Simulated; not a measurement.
Harmonic frequencies (cm⁻¹) at PBE0-D4/def2-TZVP from the program: 132, 160, 201, 210, 253, 320, 360, 670, 734, 765, 819, 904, 1072, 1093, 1146, 1462, 1561, 3099, 3179, 3626, 3736.

Each molecule was computed in one conformer, which needn't be the lowest.

(1) Which molecule is it?
A. `FC1(F)C[SiH2]1`
B. `[CH3][Al]([OH])[AlH2]`
C. `N[Si]1(I)CO1`
D. `C=NCC`

Answers

(1) C.

Wall-clock times of runs on species here: PBE0-D4/def2-TZVP vibrational analysis (4 runs), 2.6 to 3.2 min each. They ran on 2 to 4 threads of various Arm Neoverse and Intel Xeon processors. Shared hosts; development build.
